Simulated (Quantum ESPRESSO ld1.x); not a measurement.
All-electron atom: Md75+ in [Ar] 3d8.

All-electron calculation, Dirac Kohn-Sham, relativistic LDA (MacDonald-Vosko exchange, VWN5 correlation), spin-unpolarised, spherical densities, point nucleus; open shells fill j = l - 1/2 first. Program: ld1.x of Quantum ESPRESSO 7.5.

Energy parts (hartree):
total: -29837.18
kinetic: 40195.31
electron-nucleus: -73540.55
Hartree: 3751.51
exchange-correlation: -243.44

Orbitals (lengths in bohr, moments of r in powers of bohr):
[
 {"orbital": "1s1/2", "occ.": "2", "eigenvalue (hartree)": "-5538.7827", "<r^4>": "1.183e-07"},
 {"orbital": "2s1/2", "occ.": "2", "eigenvalue (hartree)": "-1237.2991", "<r^4>": "0.00001501"},
 {"orbital": "2p1/2", "occ.": "2", "eigenvalue (hartree)": "-1204.0849", "<r^4>": "8.329e-06"},
 {"orbital": "2p3/2", "occ.": "4", "eigenvalue (hartree)": "-979.5388", "<r^4>": "0.00001852"},
 {"orbital": "3s1/2", "occ.": "2", "eigenvalue (hartree)": "-457.9694", "<r^4>": "0.0004795"},
 {"orbital": "3p1/2", "occ.": "2", "eigenvalue (hartree)": "-444.0694", "<r^4>": "0.0003941"},
 {"orbital": "3p3/2", "occ.": "4", "eigenvalue (hartree)": "-387.3716", "<r^4>": "0.0006753"},
 {"orbital": "3d3/2", "occ.": "4", "eigenvalue (hartree)": "-368.2316", "<r^4>": "0.0003980"},
 {"orbital": "3d5/2", "occ.": "4", "eigenvalue (hartree)": "-357.0177", "<r^4>": "0.0004608"}
]

The highest occupied level is 3d5/2 at -9714.9 eV. Summed over all electrons, <r^2> = 0.3009 bohr^2, which gives a Langevin (diamagnetic) susceptibility term of -0.238 x 10^-6 cm^3/mol. The density falls to 0.001 e/bohr^3 at r = 0.45 bohr.

Run time: the run behind this needed 0.66 s of wall time on one thread of Intel Xeon at 2.6 GHz. The host was shared with other jobs, which can slow a run.
